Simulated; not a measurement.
Input:

Input:
```yaml
crystal:
  periodic: [false, false, false]
  atoms:
    - {symbol: Ba, position_ang: [-0.00000000, -0.00000000, -0.62886067]}
    - {symbol: Cl, position_ang: [0.00000000, 0.00000000, 2.07154102]}
basis:
  gaussian:
    orbitals: def2-TZVPD
hamiltonian:
  xc: {name: B2PLYP}
total_charge: 1
magnetization: {spin_polarized: false}
correlation: {electrons: outside_noble_gas}
```

Question: Predict the final energy.

Answer: -485.32700 Eh (B2PLYP/def2-TZVPD). The basis has 86 functions.
